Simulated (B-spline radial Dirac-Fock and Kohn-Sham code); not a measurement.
Po⁷⁺: scattering cross sections and density moments

System: polonium as Po⁷⁺ in the configuration [Xe] 4f14 5d9.

Calculated with a radial finite-basis atomic code, using configuration-average Dirac-Fock orbitals.

* Sum of ⟨r⟩: 33.68 bohr
* Sum of ⟨r²⟩: 26.51 bohr²
* Sum of ⟨1/r⟩: 668.47 per bohr
* Langevin diamagnetic susceptibility: -21.0 × 10⁻⁶ cm³/mol
* Lamb shielding (α²/3)Σ⟨1/r⟩: 11870 ppm

Coherent scattering is the Thomson cross section weighted by f₀², without anomalous dispersion; incoherent scattering is Klein-Nishina weighted by S. The Lamb formula is the non-relativistic shielding expression. Electron correlation is left out. A dash stands where the photon energy is too low for the approximation behind that column; near and below the binding energies the other columns are rough too.

```
hν (keV)  coherent (b)  incoherent (b)  incoherent per electron (b)
       1          3880               –                            –
       5          2865           5.539                       0.0719
  8.0478          2121           9.606                        0.125
      10          1778           11.94                        0.155
 17.4793         999.9           18.46                        0.240
     200         22.97           28.71                        0.373
     500         4.211           21.65                        0.281
    1000         1.104           16.08                        0.209
```

Incoherent scattering overtakes coherent scattering between 17.4793 and 200 keV.
